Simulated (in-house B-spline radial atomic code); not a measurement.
The outermost shell (largest non-relativistic mean radius) with and without relativity; Dirac values are averaged over j. Computed with a radial B-spline atomic code at the basis-set limit: non-relativistic Hartree-Fock and Dirac-Hartree-Fock, averages of the configuration (point nuclei without relativity, finite nuclei with it).

For ions that NIST doesn't list, the configuration is carried over from the isoelectronic series.

```csv
ion,configuration,outermost shell,radius non-relativistic (bohr),radius Dirac (bohr),radius change (%),level non-relativistic (eV),level Dirac (eV),spin-orbit splitting (eV)
Al+,[Ne] 3s2,3s,2.4297,2.4253,-0.18155,-17.750,-17.782,-
Se+,[Ar] 3d10 4s2 4p3,?,?,?,?,?,?,?
Rh+,[Kr] 4d8,?,?,?,?,?,?,?
Sn+,[Kr] 4d10 5s2 5p1,5p,2.9727,2.9437,-0.97456,-13.810,-13.832,0.5219
Xe+,[Kr] 4d10 5s2 5p5,5p,2.2217,2.1975,-1.089,-21.395,-21.484,1.5081
Nd+,[Xe] 4f4 6s1,6s,4.4474,4.2524,-4.3836,-9.578,-10.023,-
Pb+,[Xe] 4f14 5d10 6s2 6p1,6p,3.1439,3.0383,-3.3584,-13.209,-13.402,1.758
Lv+,[Rn] 5f14 6d10 7s2 7p3,7p,2.9952,2.7876,-6.9289,-15.263,-16.56,8.4458
```

**Question.** Fill in the row of Se+.

**Answer.** outermost shell: 4p; radius non-relativistic (bohr): 2.1406; radius Dirac (bohr): 2.1324; radius change (%): -0.38064; level non-relativistic (eV): -20.040; level Dirac (eV): -20.044; spin-orbit splitting (eV): 0.44811.

**Question.** Fill in the row of Rh+.

**Answer.** outermost shell: 4d; radius non-relativistic (bohr): 1.5075; radius Dirac (bohr): 1.5228; radius change (%): 1.013; level non-relativistic (eV): -19.570; level Dirac (eV): -19.215; spin-orbit splitting (eV): 0.44504.

Run times: 16 timed runs behind this needed 0.03 to 3.5 s of wall time each (median 0.56 s), on one thread (processor not recorded).
